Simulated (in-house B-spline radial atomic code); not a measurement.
Orbital energies and mean radii along the 90-electron series, configuration [Rn] 5f4. The effective charge is n√(-2ε), a non-relativistic measure. Computed with a B-spline radial code for spherical atoms: Dirac-Hartree-Fock, average of the configuration, finite nuclei.

For ions that NIST doesn't list, the configuration is carried over from the isoelectronic series.

```csv
ion,Z,energy of 6p3/2 (Eh),mean radius of 6p3/2 (bohr),energy of 6p1/2 (Eh),mean radius of 6p1/2 (bohr),energy of 5f5/2 (Eh),mean radius of 5f5/2 (bohr),effective charge of 6p3/2
Cn22+,112,-17.954,0.97019,-20.747,0.85169,-21.976,0.61381,35.954
Fl24+,114,-20.344,0.92897,-23.612,0.81136,-25.109,0.58691,38.272
Mc25+,115,-21.586,0.90977,-25.116,0.79239,-26.739,0.57445,39.423
Lv26+,116,-22.859,0.8914,-26.668,0.77414,-28.411,0.56257,40.569
Ts27+,117,-24.164,0.87382,-28.269,0.75656,-30.125,0.55124,41.711
Og28+,118,-25.5,0.85697,-29.921,0.73961,-31.88,0.54041,42.848
```

**Question.** How does the screening of 6p3/2 change?

**Answer.** Z less the effective charge goes from 76.05 at Z = 112 to 75.15 at Z = 118.

Time and hardware: 6 timed runs behind this needed 1.1 to 1.6 s of wall time each (median 1.5 s), on one thread (processor not recorded).
